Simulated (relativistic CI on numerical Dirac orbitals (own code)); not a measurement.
Calculated at this level of theory: Dirac-Coulomb-Breit CI, separate exchange-only KLI orbitals for each configuration, a model potential for QED, unscaled Slater integrals (own radial code, finite nucleus).

Configurations in the expansion (outside the closed core 1s2): 2s², 2s2p, 2p², 2p3s, 2p3p, 2s3s, 2s3p, 2s3d, 2s4s, 2s4p, 2s4d, 2s4f, 2s5s, 2s5p, 3s², 2s5d, 2s5f, 2s5g, 3s3p, 3p². Levels of other configurations are missing.

At this charge energies of transitions that change n are usually good to better than 1 %, and those within a shell (Δn = 0) to a few per cent.

Outline of the computed level scheme of Rf CI. Lowest level of each configuration: 2s² ¹S0 at 0.0 eV; 2s2p ³P°0 at 315.1 eV; 2p² ³P0 at 865.5 eV; 2s3s ³S1 at 25621.3 eV; 2s3p ³P°1 at 25755.4 eV; 2p3s ³P°0 at 25995.9 eV; 2p3p ³D1 at 26065.3 eV; 2s3d ³D1 at 28092.3 eV; 2s4s ³S1 at 34193.7 eV.

Some strong electric-dipole decays among the lowest 33 levels: 2s3d ³D2 → 2s2p ³P°1 (7.4e+15 s⁻¹); 2s3d ³D3 → 2s2p ³P°2 (6.7e+15 s⁻¹); 2s3d ¹D2 → 2s2p ¹P°1 (6.0e+15 s⁻¹); 2s3d ³D1 → 2s2p ³P°0 (4.8e+15 s⁻¹); 2p3p ³P0 → 2s2p ³P°1 (4.1e+15 s⁻¹); 2p3p ³P1 → 2s2p ³P°2 (3.4e+15 s⁻¹); 2p3p ³D1 → 2s2p ³P°1 (2.6e+15 s⁻¹); 2s3p ³P°1 → 2s² ¹S0 (2.6e+15 s⁻¹).

LS names give the leading component of a level, which can be under half, so a name can repeat, a term be missing and a line seem to break the LS rules.

Run time: the calculation behind this needed 1.2 s of wall time on one thread (processor not recorded).
